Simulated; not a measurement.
Gas-phase electronic energies from the program, PBE0-D4/def2-TZVP geometries. CCSD(T)/CBS adds triple-zeta CCSD(T) − MP2 to the extrapolated MP2 energy (def2 sets, frozen cores). DFT in def2-TZVPP. B3LYP here is the variant with VWN-RPA as its local correlation; programs differ in this. For Br outer-core shells are correlated without core-valence functions, which leaves a few kJ/mol of doubt a bond. Scalar relativity is left out up to krypton. Each species was taken in one conformer, which may not be the lowest. Close contacts that the SMILES don't draw, and that count in the energies: Br···B 2.40 Å in `B[SiH](Br)N=C`.

`B[SiH](Br)N=C` + `C[SiH](O)F` → `BO[SiH](C)F` + `C=N[SiH2]Br`  (cleavage of the B–Si bond)

`B[SiH](Br)N=C`:

Cartesian coordinates in Å:
```
B -1.620 -0.811 -0.766
Si -0.667 0.579 0.211
Br -0.147 0.565 -2.077
N 0.661 0.267 1.232
C 1.879 0.048 1.029
H -1.126 -1.894 -0.839
H -2.697 -0.576 -1.220
H -1.169 1.932 0.531
H 2.544 -0.192 1.866
H 2.343 0.082 0.034
```

`C[SiH](O)F`:

Z-matrix (Å, degrees):
```
C
Si 1 1.851
H 1 1.093 2 110.5
H 1 1.093 2 110.6 3 -119.8
H 1 1.093 2 111.4 3 119.7
O 2 1.634 1 113.2 3 179.7
F 2 1.601 1 107.2 3 -59.2
H 2 1.477 1 113.7 3 59.6
H 6 0.958 2 119.0 1 51.4
```

`BO[SiH](C)F`:

Z-matrix (Å, degrees):
```
Si
O 1 1.648
F 1 1.594 2 106.8
C 1 1.841 2 109.1 3 118.2
H 1 1.481 2 109.5 3 -115.9
B 2 1.349 1 132.4 3 102.9
H 4 1.093 1 110.6 2 63.5
H 4 1.092 1 110.6 2 -56.4
H 4 1.092 1 110.7 2 -176.6
H 6 1.198 2 118.1 1 -178.1
H 6 1.203 2 120.0 1 2.3
```

`C=N[SiH2]Br`:

```xyz
8

C    -0.825    0.802   -1.032
N    -0.865    0.180    0.062
Si    0.554   -0.449    0.837
Br    0.395   -2.656    0.869
H     0.098    1.002   -1.600
H    -1.748    1.186   -1.480
H     1.805   -0.098    0.110
H     0.585    0.033    2.233
```

Q: Is it downhill or uphill in electronic energy at CCSD(T)/CBS, and by how much? (Best estimate.)

A: the program gave: Downhill: ΔE = -1.52 eV.

Q: What do these levels give: r2SCAN-D4, B3LYP-D4, ωB97X-V, ωB97M-V, r2SCAN, PBE0, MP2/def2-TZVPP, CCSD/def2-TZVPP, MP2/def2-QZVPP, HF/CBS(def2), MP2/CBS(def2), CCSD/CBS(def2)? (Best estimate.)

A: Computed: r2SCAN-D4 -1.37, B3LYP-D4 -1.51, ωB97X-V -1.54, ωB97M-V -1.52, r2SCAN -1.38, PBE0 -1.35, MP2/def2-TZVPP -1.54, CCSD/def2-TZVPP -1.61, MP2/def2-QZVPP -1.54, HF/CBS(def2) -2.08, MP2/CBS(def2) -1.53, CCSD/CBS(def2) -1.59 eV.

Largest T1 diagnostic among the species: 0.013.

In def2-TZVPP, CCSD(T) changes the Hartree–Fock value by +0.52 eV (the triples alone add +0.08 eV) and MP2 changes it by +0.51 eV. From PBE to PBE0 (25 % exact exchange), in def2-TZVPP and without D4, ΔE moves by −0.14 eV.

Wall times of runs on species here (8 to 11 atoms): PBE0-D4/def2-TZVPP single point (4 runs), 1.9 to 2.9 s each; r2SCAN-D4/def2-TZVPP single point (4 runs), 3.2 to 4.5 s each; B97M-V/def2-TZVPP single point (3 runs), 6.5 to 8 s each; wB97M-V/def2-TZVPP single point (4 runs), 7.5 to 9.5 s each; PBE0-D4/def2-TZVP relaxation (4 runs), 18 to 61 s each; PBE0-D4/def2-TZVP vibrational analysis (3 runs), 72 s to 2.3 min each. They ran on 2 to 4 threads of Arm Neoverse V2 (where recorded). Some hosts were shared, and the program was a development build.
